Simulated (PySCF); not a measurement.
BrGeH₃O. Atoms are numbered in the order given.

```xyz
6

Ge     0.2920    -0.9344    -0.0031
O      1.9751    -0.6962    -0.4871
Br    -0.7846     1.1112     0.1032
H     -0.3348    -1.7630    -1.1232
H      0.1888    -1.5438     1.4037
H      2.4648    -0.1145     0.1051
```
Charge 0, spin multiplicity 1.

Coordinates come from a PBE0-D3(BJ)/def2-SVP optimisation. Other conformers were not sampled.

Calculation: PBE/def2-TZVPD (PySCF).

Mulliken values depend strongly on the basis, most of all with diffuse functions as here. ESP charges are fitted to the potential on shells at 1.4 to 2.0 van der Waals radii. Atomic charges (e):

```
atom  meta-Löwdin    IAO  Mulliken  ESP fit
----  -----------  -----  --------  -------
Ge1          0.72   0.79      0.39     0.24
O2          -0.69  -0.73     -0.48    -0.52
Br3         -0.27  -0.26     -0.34    -0.16
H4          -0.04  -0.07      0.07     0.06
H5          -0.06  -0.09      0.06     0.01
H6           0.34   0.37      0.29     0.38
```
